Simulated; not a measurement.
Input (SVWN5/def2-TZVPD):

Input:
```yaml
crystal:
  periodic: [false, false, false]
  atoms:
    - {symbol: Si, position_ang: [-0.11279078, -0.04753227, 0.67989811]}
    - {symbol: O, position_ang: [0.43321028, -1.25423642, -0.49036843]}
    - {symbol: H, position_ang: [1.18036507, -0.89573951, -0.98392959]}
    - {symbol: O, position_ang: [-0.28070294, 1.31850603, -0.42893945]}
    - {symbol: H, position_ang: [-0.82135288, 1.04703434, -1.18018088]}
basis:
  gaussian:
    orbitals: def2-TZVPD
hamiltonian:
  xc: {name: SVWN5}
total_charge: -1
magnetization: {spin_polarized: true, initial_magnetization: 1}
output: {forces: true}
```

End of the output:

```
mean field evaluation 2: about -11941.2440 eV, gradient 4.2e1 eV
mean field evaluation 4: about -11947.3042 eV, gradient 1.1e0 eV
mean field evaluation 8: about -11947.3045 eV, gradient 2.2e-2 eV
mean field evaluation 16: about -11947.3045 eV, gradient 1.4e-5 eV
mean field evaluation 32: about -11947.3045 eV, gradient 7.7e-6 eV
mean field -11947.30450466 eV, -439.0553423723 hartree, gradient 1.4e-5 eV, S^2 0.752464; 5 other end points of the search recorded, 0 dependent functions left out
the calculation of the forces begins
reference -11947.30454146 eV, -439.0553437250 hartree; 17, 16 occupied and 124, 125 virtual orbitals, 745 factors
Total energy: -11947.30454146 eV, -439.0553437250 hartree
Atom 0 at    -0.112791    -0.047532     0.679898 Å, force     0.090368     0.038083    -0.544734 eV/Å
Atom 1 at     0.433210    -1.254236    -0.490368 Å, force    -0.555709     0.072632     0.536407 eV/Å
Atom 2 at     1.180365    -0.895740    -0.983930 Å, force     0.409677     0.223455    -0.258740 eV/Å
Atom 3 at    -0.280703     1.318506    -0.428939 Å, force     0.355328    -0.157077     0.671484 eV/Å
Atom 4 at    -0.821353     1.047034    -1.180181 Å, force    -0.299664    -0.177093    -0.404418 eV/Å
Dipole moment:     0.122856     0.051774    -0.740572 e Å
```
